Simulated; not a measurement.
Program: an electronic-structure code. Geometries: PBE0-D4/def2-TZVP. ΔE: electronic, gas phase. CBS: MP2 limit from def2 TZ/QZ plus the TZ coupled-cluster correction, frozen cores. This one scheme is used for every species. Functionals use def2-TZVPP. Each species was taken in one conformer, which may not be the lowest.

Consider the substitution at a C–S bond: `BCS` + `OC(F)F` → `BCOC(F)F` + H₂S.

(1) Is it downhill or uphill in electronic energy at CCSD(T)/CBS, and by how much? (An estimate is asked.)

(2) What do these levels give: revPBE-D4, r2SCANh-D4, PBE-QIDH, PBE0, r2SCANh, r2SCAN0, BHLYP, CAM-B3LYP, RPA@PBE/def2-TZVPP, MP2/def2-SVP, CCSD(T)/def2-SVP, HF/def2-QZVPP? (Best estimate.)

(3) What do rigid-rotor, harmonic-oscillator terms from PBE0-D4/def2-TZVP frequencies (298.15 K, 1 bar) make of the CCSD(T)/CBS value? (Best estimate.)

Largest T1 diagnostic among the species: 0.012.

Results:

(1) Computed: Uphill: ΔE = +42.0 kJ/mol.

(2) The program gave: revPBE-D4 43.0, r2SCANh-D4 39.6, PBE-QIDH 44.7, PBE0 43.8, r2SCANh 40.2, r2SCAN0 41.5, BHLYP 36.9, CAM-B3LYP 34.8, RPA@PBE/def2-TZVPP 33.3, MP2/def2-SVP 34.7, CCSD(T)/def2-SVP 27.4, HF/def2-QZVPP 34.8 kJ/mol.

(3) The calculation gave: ΔZPE = -6.7 kJ/mol, ΔH = +36.0 kJ/mol, ΔS = -31 J/(mol·K), ΔG = +45.2 kJ/mol.

In def2-TZVPP, CCSD(T) changes the Hartree–Fock value by +3.4 kJ/mol (the triples alone add +0.7 kJ/mol) and MP2 changes it by +10.6 kJ/mol. Leaving LDA and LC-ωPBE aside and taking each functional with its dispersion term where it has one, the values, not all of them listed here, spread over 10.7 kJ/mol, from CAM-B3LYP-D4 to PBE-QIDH. LDA lies −6.6 kJ/mol from PBE without D4. At CCSD(T), def2-SVP lies −14.6 kJ/mol from the extrapolated value and def2-TZVPP −3.6 kJ/mol.

Wall-clock times of runs on species here (3 to 11 atoms): CCSD(T)/def2-SVP single point (4 runs), 0.15 to 7.5 s each on 2 to 4 threads; CAM-B3LYP-D4/def2-TZVPP single point (4 runs), 0.25 to 2.8 s each on 2 to 4 threads; CCSD(T)/def2-QZVPP single point, 8 s on 2 threads; PBE0-D4/def2-TZVP vibrational analysis (4 runs), 2.9 s to 2.1 min each on 2 to 4 threads. They ran on Arm Neoverse V1 or Arm Neoverse V2 (where recorded). Some hosts were shared, so the times are rough. The program was a development build.
